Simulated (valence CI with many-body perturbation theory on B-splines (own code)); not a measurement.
**Og XLVIII: magnetic and hyperfine properties of the levels**

Computed by relativistic CI+MBPT: three valence electrons over a frozen Dirac-Fock core [Xe] 4f14, a basis of 7 s, 7 p, 8 d, 6 f, 4 g, 1 h functions for each j, with the one-electron correlation potential Σ1 (screened to all orders), the two-electron term Σ2, the three-electron term Σ3, Breit, model QED; selected single and double excitations, second order for the rest, scaled by the run's own slope (own B-spline code, finite nucleus).

The last digits are not significant, and no measured levels were compared; by estimate large intervals hold to a few tenths of a per cent, small ones and those within an open d or f shell to about a per cent. Excitations out of the core, of the other parity, are not computed and may begin above about 149 eV (a cautious bound); beyond it only levels of the ground parity were kept, without lifetimes. The start configuration was taken from a lighter ion of the sequence.

A/g_I is the dipole constant over the nuclear g factor μ/I (μ in nuclear magnetons, uniformly magnetised nucleus), B/Q the quadrupole constant per barn. Both hold the static response of the core; the bare values leave it out. Large factors of s and p1/2 electrons are usually good to 5 to 10 %; those of open d and f shells near neutrality can be off by tens of per cent, and small factors of p3/2, d and f electrons come from cancelling terms and can be off by a factor of two or in sign, in half-filled shells by more. B is blank for J = 1/2, where it vanishes, and for nearly pure S terms. Energies count from the lowest level.

Levels are named by their leading jj configuration (3d3/2^4 stands for four electrons in 3d with j = 3/2), which in mixed levels can hold well under half, so a name can repeat and another be missing. Letters in brackets count levels of one name in rising energy.

```csv
Level,E (cm⁻¹),g,A/g_I (MHz),A/g_I bare,B/Q (MHz/b),B/Q bare
(5d3/2^3) J=3/2,0,0.764,51100,52800,-47300,-44200
(5d3/2^2 5d5/2) J=5/2 [a],427300,1.065,24900,28800,-26700,-25500
(5d3/2^2 5d5/2) J=3/2,441800,1.154,17600,22600,-4480,-4030
(5d3/2^2 5d5/2) J=1/2,458160,1.772,-37000,-28100,,
(5d3/2^2 5d5/2) J=9/2,458180,1.025,29200,33300,43000,38000
(5d3/2^2 5d5/2) J=7/2,459350,1.033,28300,32300,18200,15900
(5d3/2^2 5d5/2) J=5/2 [b],527430,1.201,13700,19100,73600,66900
(5d3/2 5d5/2^2) J=7/2 [a],879810,1.146,17300,21600,-11900,-11400
(5d3/2 5d5/2^2) J=9/2,896380,1.132,19400,24000,6260,4430
(5d3/2 5d5/2^2) J=3/2 [a],906720,1.096,23100,27800,-39500,-36100
(5d3/2 5d5/2^2) J=1/2,915430,1.555,-21300,-15600,,
(5d3/2 5d5/2^2) J=5/2 [a],915720,1.344,-1090,4050,42900,39000
(5d3/2 5d5/2^2) J=11/2,923570,1.086,23300,27600,84900,77700
(5d3/2 5d5/2^2) J=7/2 [b],945630,1.076,24600,29000,19500,18700
(5d3/2 5d5/2^2) J=5/2 [b],946860,1.070,25800,30400,-15400,-14000
(5d3/2 5d5/2^2) J=3/2 [b],1004100,0.848,45800,49200,58400,53800
(5d5/2^3) J=9/2,1349000,1.182,14000,18400,2260,2170
(5d5/2^3) J=3/2,1383900,1.178,14100,18400,739,705
(5d5/2^3) J=5/2,1412400,1.182,14000,18400,1960,1880
```

Timing: the run behind this took 43 s of wall time on one thread of Intel Xeon at 2.3 GHz. The host was shared with other jobs, which can slow a run.
